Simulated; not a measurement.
Species: BBr (charge +1, doublet). SMILES: [B][Br+]

Atoms: B1, Br2. Bonds: B1-Br2.

Optimised bond lengths (Å) and angles (degrees) at several levels: SVWN5/def2-TZVP with the program; PBE/def2-TZVP with the program; PBE0/def2-TZVP with the program.

| coordinate | SVWN5/def2-TZVP | PBE/def2-TZVP | PBE0/def2-TZVP |
|---|---|---|---|
| B1-Br2 | [?] | 1.761 | 1.749 |

Complete the blanks.


- B1-Br2, SVWN5/def2-TZVP: 1.746
